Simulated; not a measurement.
Results at the PBE0-D4/def2-TZVP geometry: HOMO–LUMO gap (PBE/def2-TZVPP) 5.00 eV; size of the dipole moment (B3LYP/def2-TZVPP) 2.05 D; HOMO–LUMO gap (ωB97M-V/def2-TZVPP) 12.35 eV.

Each molecule was computed in one conformer, which needn't be the lowest.

Task: Which molecule gave them?
A. `CCc1ccccc1`
B. `CNCC(F)(F)F`
C. `COCCOC=O`
D. `C=COCCO`

Result: C. The others give `C=COCCO`: 5.40, 1.37, 11.95; `CNCC(F)(F)F`: 5.73, 2.75, 11.88; `CCc1ccccc1`: 4.95, 0.38, 10.90.

B3LYP here is the variant with VWN-RPA as its local correlation; programs differ in this.

Wall time of a run on species here: PBE0-D4/def2-TZVP vibrational analysis, 1.7 min. It ran on one NVIDIA H100 GPU, with 2 threads of AMD EPYC 7R13. Shared host and GPU; development build.
